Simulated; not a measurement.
All-electron atom: Ta IV in [Kr] 4d10 4f14 5s2 5p5.75 5d2 6d0.25 (fractional occupations, a model configuration).

All-electron calculation, Dirac Kohn-Sham, PBEsol, spin-unpolarised, spherical densities, finite nucleus; open shells fill j = l - 1/2 first; Fermi nuclear charge, rms radius 5.3507 fm. Program: a radial shooting solver on a logarithmic mesh with Libxc functionals.

Energy parts (Ry):
| part | energy |
|---|---|
| total | -31233.5100 |
| kinetic | 35044.0004 |
| electron-nucleus | -77741.0784 |
| Hartree | 12087.0403 |
| exchange-correlation | -623.4722 |

Orbitals (lengths in bohr, moments of r in powers of bohr; <r^-3> diverges for s and p1/2; r(90%) holds 90 % of the orbital's charge):
| orbital | occ. | eigenvalue (Ry) | r(90%) | <r^2> | <r> | <r^-3> | small-component weight |
|---|---|---|---|---|---|---|---|
| 1s1/2 | 2 | -4943.500 | 0.0340 | 0.0004791 | 0.01867 | - | 7.55e-02 |
| 2s1/2 | 2 | -850.7120 | 0.122 | 0.007322 | 0.07837 | - | 1.71e-02 |
| 2p1/2 | 2 | -813.3648 | 0.108 | 0.005235 | 0.06488 | - | 1.72e-02 |
| 2p3/2 | 4 | -720.0643 | 0.118 | 0.006438 | 0.07272 | 15570 | 1.55e-02 |
| 3s1/2 | 2 | -196.5754 | 0.301 | 0.04790 | 0.2044 | - | 5.60e-03 |
| 3p1/2 | 2 | -179.9288 | 0.292 | 0.04400 | 0.1943 | - | 5.55e-03 |
| 3p3/2 | 4 | -159.8454 | 0.313 | 0.05062 | 0.2089 | 3500 | 5.08e-03 |
| 3d3/2 | 4 | -131.6489 | 0.285 | 0.03933 | 0.1830 | 604.0 | 4.97e-03 |
| 3d5/2 | 6 | -127.2725 | 0.291 | 0.04115 | 0.1875 | 516.1 | 4.84e-03 |
| 4s1/2 | 2 | -41.82964 | 0.660 | 0.2380 | 0.4588 | - | 1.84e-03 |
| 4p1/2 | 2 | -34.96217 | 0.676 | 0.2459 | 0.4645 | - | 1.75e-03 |
| 4p3/2 | 4 | -30.33215 | 0.724 | 0.2820 | 0.4977 | 806.9 | 1.57e-03 |
| 4d3/2 | 4 | -19.02803 | 0.776 | 0.3097 | 0.5166 | 121.4 | 1.38e-03 |
| 4d5/2 | 6 | -18.17740 | 0.793 | 0.3235 | 0.5281 | 101.6 | 1.33e-03 |
| 4f5/2 | 6 | -4.12444 | 1.05 | 0.5039 | 0.6310 | 17.83 | 9.15e-04 |
| 4f7/2 | 8 | -3.97824 | 1.07 | 0.5217 | 0.6414 | 16.98 | 8.94e-04 |
| 5s1/2 | 2 | -7.56438 | 1.57 | 1.347 | 1.095 | - | 4.03e-04 |
| 5p1/2 | 2 | -5.55466 | 1.76 | 1.643 | 1.205 | - | 3.31e-04 |
| 5p3/2 | 3.75 | -4.89074 | 1.90 | 1.920 | 1.303 | 114.0 | 2.86e-04 |
| 5d3/2 | 2 | -2.28927 | 2.70 | 3.676 | 1.784 | 9.256 | 1.50e-04 |
| 5d5/2 | 0 | -2.22596 | 2.77 | 3.858 | 1.828 | 7.645 | 1.43e-04 |
| 6s1/2 | 0 | -2.05859 | 3.80 | 7.906 | 2.661 | - | 7.94e-05 |
| 6p1/2 | 0 | -1.59854 | 4.44 | 10.70 | 3.093 | - | 6.04e-05 |
| 6p3/2 | 0 | -1.49739 | 4.71 | 12.11 | 3.292 | 17.84 | 5.45e-05 |
| 6d3/2 | 0.25 | -0.93639 | 6.57 | 23.74 | 4.603 | 1.674 | 3.28e-05 |
| 6d5/2 | 0 | -0.92472 | 6.66 | 24.38 | 4.664 | 1.431 | 3.22e-05 |

The highest occupied level is 6d3/2 at -12.740 eV. The configuration is held as typed, so some empty levels lie below it. The electron density at the nucleus is 1.311e+06 e/bohr^3. Summed over all electrons, <r^2> = 39.78 bohr^2, which gives a Langevin (diamagnetic) susceptibility term of -31.5 x 10^-6 cm^3/mol. The density falls to 0.001 e/bohr^3 at r = 3.49 bohr.

Time and hardware: the calculation behind this took 0.18 s on one thread (processor not recorded).
